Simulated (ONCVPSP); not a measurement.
Pseudopotential generation for germanium (Ge): ONCV, PBE, scalar-relativistic.

Ge (Z = 32), optimised norm-conserving Vanderbilt (ONCV), made with ONCVPSP 4.0.1 (PBE, scalar-relativistic). Core [Ar] 3d10, reference 4s2 (charge +2). Waves: 4s: rc 1.30 bohr, ncon 4, nbas 7, qcut 5.3 1/bohr, 2 projectors, debl 1.4 Ha; p scattering state at 0.41 Ha: rc 1.00 bohr, ncon 4, nbas 7, qcut 9.7 1/bohr, 1 projector; d scattering state at 0.4 Ha: rc 1.25 bohr, ncon 3, nbas 7, qcut 8.3 1/bohr, 3 projectors, debl 3.7 Ha. Local part: polynomial inside 0.95 bohr (lpopt 4, dvloc0 6 Ha). Core correction: Teter function, fcfact 3.25, rcfact 1.5.

Does this generation succeed?

No. ONCVPSP 4.0.1 stopped with "optimize: ERROR ps0norm > uunorm, code will stop": the continuity conditions at rc already need more norm inside rc than the all-electron wave has, so norm conservation cannot be met. It happened in the s channel.

The ONCVPSP run behind this lasted 0.15 s of wall time on one thread (processor not recorded).
